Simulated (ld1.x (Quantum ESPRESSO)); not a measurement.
# Sr (Z = 38): PAW pseudisation with BLYP, fully relativistic reference atom.

| Property | Result |
| --- | --- |
| Element | Sr (Z = 38) |
| Generator | ld1.x (Quantum ESPRESSO) 7.5 |
| Type | PAW |
| Functional | BLYP |
| Relativity | fully relativistic |
| Frozen core | [Ar] 3d10 |
| Valence charge | 10 |
| Reference configuration | 4s2 4p6 4d0 5s2 5p0 |
| Partial waves | 4s (bound): rcut 2.20, rcutus 2.50 bohr; 5s (bound): rcut 2.20, rcutus 2.50 bohr; 4p (bound): rcut 2.60, rcutus 3.40 bohr; 5p (bound, empty): rcut 2.60, rcutus 3.40 bohr; 4d (bound, empty): rc 0.70 bohr; 4d channel at 0.8 Ry: rc 0.70 bohr |
| Local potential | all-electron potential smoothed inside 1.20 bohr (lloc = -1) |
| Core correction | Bessel-smoothed model core, default radius (core density twice the valence density) |
| Augmentation charge | BESSEL, radius 0.50 bohr |

Open shells are filled in proportion to 2j + 1 (rel_dist='average').

All-electron outer shells of the reference configuration (BLYP, scalar-relativistic, ld1.x):

```
shell  level (eV)  outermost node (bohr)  outermost maximum (bohr)
   3p     -255.80                   0.19                      0.43
   3d     -127.78                      –                      0.38
   4s      -40.63                   0.59                      1.19
   4p      -22.54                   0.61                      1.32
   5s       -3.38                   1.65                      3.62
   4d       -1.12                   0.65                      2.17
   5p       -1.12                   1.96                      4.95
```

Q: Is a potential produced?

A: No. ld1.x (Quantum ESPRESSO) 7.5 stopped with "invmat: error in DGETRF": a PAW channel has rcut = rcutus, so it is not pseudised and its block of the matrix B = ⟨φ|χ⟩ is zero.

The run behind this lasted 0.12 s of wall time on one thread (processor not recorded).
